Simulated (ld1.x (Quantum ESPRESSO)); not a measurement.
## B: PAW pseudisation with revPBE, scalar-relativistic reference atom.

boron (B), PAW, made with ld1.x (Quantum ESPRESSO) 7.5 (revPBE, scalar-relativistic). Core [He], reference 2s2 2p1. Waves: 2s (bound): rcut 1.25, rcutus 1.50 bohr; 2s channel at 1.25 Ry: rcut 1.25, rcutus 1.50 bohr; 2p (bound): rcut 2.50, rcutus 3.05 bohr; 2p channel at 0.25 Ry: rcut 2.50, rcutus 3.05 bohr. Local part: all-electron potential smoothed inside 2.00 bohr (lloc = -1). Core correction: Bessel-smoothed model core inside 1.45 bohr. Augmentation charge: BESSEL, radius 1.00 bohr.

All-electron outer shells of the reference configuration (revPBE, scalar-relativistic, ld1.x):

```
shell  level (eV)  outermost node (bohr)  outermost maximum (bohr)
   1s     -180.79                      –                      0.21
   2s       -9.47                   0.46                      1.52
   2p       -3.57                      –                      1.59
```

**Question.** Does the generator finish with these settings?

**Answer.** Yes, a potential is produced and its reference levels are reproduced.

**Question.** Estimate the cutoffs (Ry, on a coarse ladder) from which the occupation-weighted sum of valence levels, in a spherical-Bessel basis at the reference potential, stays within 10 and 1 mRy of its value at 400 Ry.

**Answer.** 6 Ry and 12 Ry.

**Question.** Does the potential have ghost states?

**Answer.** No extra level below or beside the all-electron valence levels (s, p, d, f tested).

**Question.** Is the overlap operator S = 1 + Σ q|β⟩⟨β| positive definite (Bessel basis up to 400 Ry)?

**Answer.** Yes: its lowest eigenvalue is 0.54 (s channel).

**Question.** Which valence shell sets the plane-wave cutoff?

**Answer.** 2s: its level needs 10 Ry to come within 1 mRy, against 8 Ry for 2p.

Test run stopped at test 1 of 7 (negative rho).

Run time: the run behind this needed 0.47 s of wall time on one thread (processor not recorded).
